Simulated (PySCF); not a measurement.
SMILES [CH2]C(C)(C)N (C4H10N), doublet (GFN2-xTB optimised geometry):

```
15

C      0.473     0.793     2.485
C      0.121     0.092     1.229
C      0.613    -1.356     1.232
C      0.648     0.835     0.000
N     -1.357     0.052     1.116
H      0.448     0.264     3.419
H      0.472     1.867     2.519
H      0.240    -1.883     2.107
H      0.256    -1.865     0.341
H      1.699    -1.382     1.248
H      0.290     0.348    -0.903
H      0.301     1.865     0.000
H      1.734     0.835     0.000
H     -1.757    -0.438     1.909
H     -1.734     0.994     1.102
```

Method: unrestricted PBE0/def2-TZVP (PySCF).

Task: What are the frontier orbital energies (α orbitals alone; a β orbital can be the lowest empty one) and the dipole moment?

Result: HOMO-2 -9.33 eV, HOMO-1 -7.71 eV, HOMO -5.72 eV, LUMO 1.00 eV, LUMO+1 2.32 eV; dipole moment 0.83 D.

On the same geometry unrestricted PBE/def2-TZVP (PySCF) gives HOMO-2 -7.96 eV, HOMO-1 -6.24 eV, HOMO -4.29 eV, LUMO 0.19 eV, LUMO+1 1.49 eV; dipole moment 0.71 D.

Meta-Löwdin charges at PBE0/def2-TZVP: C1 -0.31, C2 0.16, C3 -0.35, C4 -0.35, N5 -0.50, H6 0.11, H7 0.11, H8 0.11, H9 0.12, H10 0.12, H11 0.12, H12 0.11, H13 0.12, H14 0.22, H15 0.22.
